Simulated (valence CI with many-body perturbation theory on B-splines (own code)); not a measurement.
Results of a calculation; reference values are marked as such.
**Md29+: what the settings do**

Level of theory: valence CI with perturbative core correlation (CI+MBPT): four valence electrons over a frozen Dirac-Fock core [Xe] 4f14, a basis of 6 s, 6 p, 5 d, 5 f, 1 g functions for each j, with the one-electron correlation potential Σ1, the two-electron term Σ2, the three-electron term Σ3, Breit, model QED; selected CI, second order for the rest, scaled by the run's own slope (own B-spline code, finite nucleus).

No measured spectrum was set against this ion. As an estimate, large intervals hold to a few tenths of a per cent, small ones and those within an open d or f shell to about a per cent. Only levels of the ground parity were solved; by the run's estimate the other parity begins above the list, which can be wrong where configurations are misplaced.

The reference run has the lowest level (5d3/2^4) J=0 and an ionisation energy of 886.270 eV. Its largest variational space holds 8341 state functions.

Levels are named by their leading jj configuration (3d3/2^4 stands for four electrons in 3d with j = 3/2), which in mixed levels can hold well under half, so a name can repeat and another be missing. Letters in brackets count levels of one name in rising energy.

Changed runs:
A. size limit of the variational space 10000 → 1500; second order for the rest on → off
B. highest l with Σ1, explicit Σ2 and valence Breit (higher l get mean screening factors) 3 → 1
C. logarithmic knot step 0.27 → 0.4
D. start configuration 5d4 → 5d5 (bad on purpose)

Excitation energies of the reference run in cm⁻¹, and shifts in cm⁻¹:

```
                    Level  Reference         A       B       C
      (5d3/2^3 5d5/2) J=1     142793      +173   -1794     -13
      (5d3/2^3 5d5/2) J=4     171164      +537   -1083     -18
      (5d3/2^3 5d5/2) J=2     175229      +494   -2513     -18
      (5d3/2^3 5d5/2) J=3     182159      +450   -2463     -19
(5d3/2^2 5d5/2^2) J=0 [a]     305561      +3.5   -4433     -26
(5d3/2^2 5d5/2^2) J=2 [a]     305896      +297   -4063     -29
(5d3/2^2 5d5/2^2) J=4 [a]     313487      +356   -3094     -30
(5d3/2^2 5d5/2^2) J=3 [a]     315501      +389   -3904     -30
    (5d3/2^2 5d5/2^2) J=5     326300      +307   -2496     -33
    (5d3/2^2 5d5/2^2) J=1     334185      +324   -4986     -33
    (5d3/2^2 5d5/2^2) J=6     334772      +206   -1666     -35
(5d3/2^2 5d5/2^2) J=3 [b]     341570      +535   -4522     -34
   Ionisation energy (eV)    886.270  -0.00022  +0.704  -0.016
```

Run D: It gave no result: the electrons of core and valence do not add up to the charge. The program said: "core and valence hold 73 electrons, the ion has 72".

Timing: 4 of the runs behind this took 29 to 44 s of wall time each, on one thread of Intel Xeon 6975P-C (Granite Rapids). The hosts were shared with other jobs, which can slow a run.
